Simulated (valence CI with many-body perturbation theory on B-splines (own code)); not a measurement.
**Missing levels of No⁶²⁺**

Level of theory: configuration interaction combined with many-body perturbation theory (CI+MBPT): four valence electrons over a frozen Dirac-Fock core [Kr], a basis of 9 s, 9 p, 10 d, 8 f, 5 g, 3 h, 1 i functions for each j, with the one-electron correlation potential Σ1 (screened to all orders), the two-electron term Σ2, the three-electron term Σ3, Breit, model QED; selected single and double excitations, second order for the rest (own B-spline code, finite nucleus).

No measured spectrum was set against this ion. As an estimate, large intervals hold to a few tenths of a per cent, small ones and those within an open d or f shell to about a per cent. The list stops below the first excitations out of the core. Only levels of the ground parity were solved; by the run's estimate the other parity begins above the list, which can be wrong where configurations are misplaced.

| Level | E (eV) |
| --- | --- |
| (4d3/2^4) J=0 | 0.00 |
| (4d3/2^3 4d5/2) J=1 | ? |
| (4d3/2^3 4d5/2) J=4 | 100.92 |
| (4d3/2^3 4d5/2) J=2 | 103.26 |
| (4d3/2^3 4d5/2) J=3 | 104.98 |
| (4d3/2^2 4d5/2^2) J=2 [a] | 191.34 |
| (4d3/2^2 4d5/2^2) J=0 | 191.83 |
| (4d3/2^2 4d5/2^2) J=4 [a] | 194.02 |
| (4d3/2^2 4d5/2^2) J=3 [a] | ? |
| (4d3/2^2 4d5/2^2) J=5 | 197.34 |
| (4d3/2^2 4d5/2^2) J=6 | ? |
| (4d3/2^2 4d5/2^2) J=1 | 200.64 |
| (4d3/2^2 4d5/2^2) J=3 [b] | 201.90 |
| (4d3/2^2 4d5/2^2) J=4 [b] | 203.00 |
| (4d3/2^2 4d5/2^2) J=2 [b] | ? |
| (4d3/2^2 4d5/2^2) J=2 [c] | ? |
| (4d3/2^2 4d5/2^2) J=4 [c] | 214.63 |

Levels are named by their leading jj configuration (3d3/2^4 stands for four electrons in 3d with j = 3/2), which in mixed levels can hold well under half, so a name can repeat and another be missing. Letters in brackets count levels of one name in rising energy.

Problem. The levels stand in rising order. What does the calculation give for the missing energies?

Solution. (4d3/2^3 4d5/2) J=1 93.18; (4d3/2^2 4d5/2^2) J=3 [a] 194.94; (4d3/2^2 4d5/2^2) J=6 199.52; (4d3/2^2 4d5/2^2) J=2 [b] 203.91; (4d3/2^2 4d5/2^2) J=2 [c] 211.57.

Timing: the run behind this took 94 s of wall time on one thread of Intel Xeon 6975P-C (Granite Rapids). The host was shared, so the time is rough.
